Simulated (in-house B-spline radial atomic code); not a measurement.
Orbital energies and mean radii along the 85-electron series, configuration [Xe] 4f14 5d10 6s2 6p5. The effective charge is n√(-2ε), a non-relativistic measure. Computed with an all-electron radial atomic-structure program (B-spline basis): Dirac-Hartree-Fock, average of the configuration, finite nuclei.

```csv
ion,Z,energy of 6p3/2 (Eh),mean radius of 6p3/2 (bohr),energy of 5p1/2 (Eh),mean radius of 5p1/2 (bohr),energy of 5d5/2 (Eh),mean radius of 5d5/2 (bohr),energy of 5s1/2 (Eh),mean radius of 5s1/2 (bohr),effective charge of 6p3/2
At,85,-0.34279,2.7435,-5.8933,0.84276,-1.7609,1.1351,-7.8179,0.79643,4.968
Rn+,86,-0.69355,2.4347,-6.7563,0.81861,-2.3636,1.0878,-8.7574,0.77581,7.0665
Fr2+,87,-1.098,2.2222,-7.7031,0.79568,-3.0395,1.0449,-9.7823,0.75608,8.8913
Ra3+,88,-1.5494,2.0604,-8.7243,0.77387,-3.7791,1.0059,-10.883,0.7372,10.562
Ac4+,89,-2.0437,1.9301,-9.8147,0.75312,-4.5766,0.97025,-12.054,0.71912,12.13
Th5+,90,?,?,?,?,?,?,?,?,?
Pa6+,91,?,?,?,?,?,?,?,?,?
U7+,92,-3.7624,1.6474,-13.475,0.69646,-7.2871,0.87923,-15.961,0.66926,16.459
```

(1) Fill in the row of Th5+.

(2) Fill in the row of Pa6+.

(3) How does the screening of 6p3/2 change?

Results:

(1) energy of 6p3/2 (Eh): -2.5785; mean radius of 6p3/2 (bohr): 1.8214; energy of 5p1/2 (Eh): -10.971; mean radius of 5p1/2 (bohr): 0.73334; energy of 5d5/2 (Eh): -5.4287; mean radius of 5d5/2 (bohr): 0.93748; energy of 5s1/2 (Eh): -13.291; mean radius of 5s1/2 (bohr): 0.70181; effective charge of 6p3/2: 13.625.

(2) energy of 6p3/2 (Eh): -3.1518; mean radius of 6p3/2 (bohr): 1.7284; energy of 5p1/2 (Eh): -12.192; mean radius of 5p1/2 (bohr): 0.71448; energy of 5d5/2 (Eh): -6.3328; mean radius of 5d5/2 (bohr): 0.90725; energy of 5s1/2 (Eh): -14.595; mean radius of 5s1/2 (bohr): 0.68519; effective charge of 6p3/2: 15.064.

(3) Z less the effective charge goes from 80.03 at Z = 85 to 75.54 at Z = 92; as the effective charge is taken from the energy by the non-relativistic formula, relativistic binding enters this too.

Run times: 8 timed runs behind this took 1.3 to 2.1 s of wall time each (median 1.7 s), on one thread (processor not recorded).
